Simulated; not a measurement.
Task: Po14+, 70 electrons, occupied as [Kr] 4d10 4f14 5s1 5p6 5d(3/2: 3, 5/2: 0) (not the ground configuration). Method: Dirac Kohn-Sham, relativistic LDA (MacDonald-Vosko exchange, VWN5 correlation), spin-unpolarised, spherical densities, finite nucleus; Fermi nuclear charge, rms radius 5.5628 fm; computed with a radial shooting solver on a logarithmic mesh with Libxc functionals.

Spin-orbit splittings of the eigenvalues, e(l+1/2) - e(l-1/2), with zeta = 2 splitting/(2l+1) and mean radii in bohr:

shell  occ.  splitting (eV)  zeta (eV)  <r> j=l-1/2  <r> j=l+1/2
2p        6            2421       1614      0.05314      0.06225
3p        6               ?          ?       0.1592       0.1757
3d       10           115.9      46.36       0.1523       0.1573
4p        6           136.2      90.79       0.3706       0.4051
4d       10           25.68      10.27       0.4065       0.4173
4f       14           6.128      1.751       0.4195       0.4250
5p        6           31.91      21.27       0.8121       0.8768
5d        3           5.328      2.131       0.9666       0.9859

Estimate the 3p splitting.

Result: 545.0 eV (zeta = 363.3 eV).

The run behind this took 0.2 s of wall time on one thread (processor not recorded).
